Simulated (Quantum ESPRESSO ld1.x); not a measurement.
All-electron atom: Fm III in [Rn] 5f12. Method: scalar-relativistic Kohn-Sham, LDA (Slater exchange, Gunnarsson-Lundqvist correlation), spin-unpolarised, spherical densities, point nucleus; computed with ld1.x of Quantum ESPRESSO 7.5.

Unscreened Slater integrals over Kohn-Sham orbitals (hartree).

| integral | value |
|---|---|
| F0(5f,5f) | 0.82758 |
| F2(5f,5f) | 0.40469 |
| F4(5f,5f) | 0.26268 |
| F6(5f,5f) | 0.19239 |
| F0(5f,6p) | 0.64246 |
| F2(5f,6p) | 0.27648 |
| G2(5f,6p) | 0.17948 |
| G4(5f,6p) | 0.13170 |
| F0(5f,6s) | 0.75751 |
| G3(5f,6s) | 0.23305 |
| F0(5f,5d) | 0.97079 |
| F2(5f,5d) | 0.46034 |
| F4(5f,5d) | 0.29749 |
| G1(5f,5d) | 0.55110 |
| G3(5f,5d) | 0.34071 |
| G5(5f,5d) | 0.24332 |
| F0(5f,5p) | 1.0121 |
| F2(5f,5p) | 0.44671 |
| G2(5f,5p) | 0.36822 |
| G4(5f,5p) | 0.25112 |
| F0(6p,6p) | 0.56479 |
| F2(6p,6p) | 0.30769 |
| F0(6p,6s) | 0.62492 |
| G1(6p,6s) | 0.37594 |
| F0(6p,5d) | 0.69496 |
| F2(6p,5d) | 0.22145 |
| G1(6p,5d) | 0.061400 |
| G3(6p,5d) | 0.058872 |
| F0(6p,5p) | 0.70709 |
| F2(6p,5p) | 0.19145 |
| G0(6p,5p) | 0.031352 |
| G2(6p,5p) | 0.042655 |
| F0(6s,6s) | 0.71964 |
| F0(6s,5d) | 0.84945 |
| G2(6s,5d) | 0.14568 |
| F0(6s,5p) | 0.87122 |
| G1(6s,5p) | 0.078008 |
| F0(5d,5d) | 1.2084 |
| F2(5d,5d) | 0.63775 |
| F4(5d,5d) | 0.43514 |
| F0(5d,5p) | 1.2898 |
| F2(5d,5p) | 0.67356 |
| G1(5d,5p) | 0.84368 |
| G3(5d,5p) | 0.53240 |
| F0(5p,5p) | 1.3947 |
| F2(5p,5p) | 0.74932 |

Derived for the open shells (J is the average intra-shell exchange parameter used in DFT+U). 5f: F4/F2 = 0.649, F6/F2 = 0.475, J = (286 F2 + 195 F4 + 250 F6)/6435 = 0.03342 hartree.

The calculation behind this needed 0.75 s on one thread (processor not recorded).
